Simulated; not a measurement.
Reactions of CH₈GeO₂Si (`C[SiH](O)[GeH2][OH]`).

Computed with an electronic-structure code on PBE0-D4/def2-TZVP structures; ΔE is electronic, products minus reactants. CCSD(T)/CBS adds triple-zeta CCSD(T) − MP2 to the extrapolated MP2 energy (def2 sets, frozen cores). This one scheme is used for every species. DFT in def2-TZVPP. B3LYP here is the variant with VWN-RPA as its local correlation; programs differ in this. For Ge outer-core shells are correlated without core-valence functions, which leaves a few kJ/mol of doubt a bond. Scalar relativity is left out up to krypton. One conformer a species, not always the lowest.

```csv
reaction,CCSD(T)/CBS(def2) (kJ/mol)
`C[SiH](O)[GeH2][OH]` + silanol → `C[SiH](O)O[SiH3]` + `[OH][GeH3]`,-131
`C[SiH](O)[GeH2][OH]` + `N[SiH](O)F` → `[OH][GeH2][NH][SiH](O)F` + `C[SiH2]O`,?
`C[SiH](O)[GeH2][OH]` + H–F → `[OH][GeH2][SiH](O)F` + CH₄,-148
`C[SiH](O)[GeH2][OH]` → `[OH][GeH3]` + `C[Si]O`,189
`C[SiH](O)[GeH2][OH]` + `SS` → `[OH][GeH2][S]S` + `C[SiH2]O`,?
`C[SiH](O)[GeH2][OH]` + `O[SiH](O)O` → `[OH][GeH2][O][SiH](O)O` + `C[SiH2]O`,-62
`C[SiH](O)[GeH2][OH]` + `O[SiH2]O` → `O[SiH2][O][GeH2][OH]` + `C[SiH2]O`,-53
`C[SiH](O)[GeH2][OH]` + `NCF` → `[OH][GeH2][NH]CF` + `C[SiH2]O`,-18
`C[SiH](O)[GeH2][OH]` + `[OH][GeH2][OH]` → `C[SiH](O)[O][GeH2][OH]` + `[OH][GeH3]`,?
```

Fill in the missing values. (An estimate is asked.)

The calculation gave: `C[SiH](O)[GeH2][OH]` + `N[SiH](O)F` → `[OH][GeH2][NH][SiH](O)F` + `C[SiH2]O`: -34.2 kJ/mol; `C[SiH](O)[GeH2][OH]` + `SS` → `[OH][GeH2][S]S` + `C[SiH2]O`: -53.9 kJ/mol; `C[SiH](O)[GeH2][OH]` + `[OH][GeH2][OH]` → `C[SiH](O)[O][GeH2][OH]` + `[OH][GeH3]`: -136.1 kJ/mol.

Largest T1 diagnostic: 0.014, for `C[Si]O`.

Wall-clock times of runs on species here (2 to 14 atoms): PBE0-D4/def2-TZVPP single point (21 runs), 0.15 to 9 s each on 2 to 4 threads, plus one NVIDIA H100 GPU for 5 of the runs; PBE0-D4/def2-TZVP vibrational analysis (15 runs), 1.2 s to 3.1 min each on 2 to 4 threads. They ran on various AMD EPYC, Arm Neoverse and Intel Xeon processors (where recorded). Some hosts and some GPUs were shared with other jobs. The program was a development build.
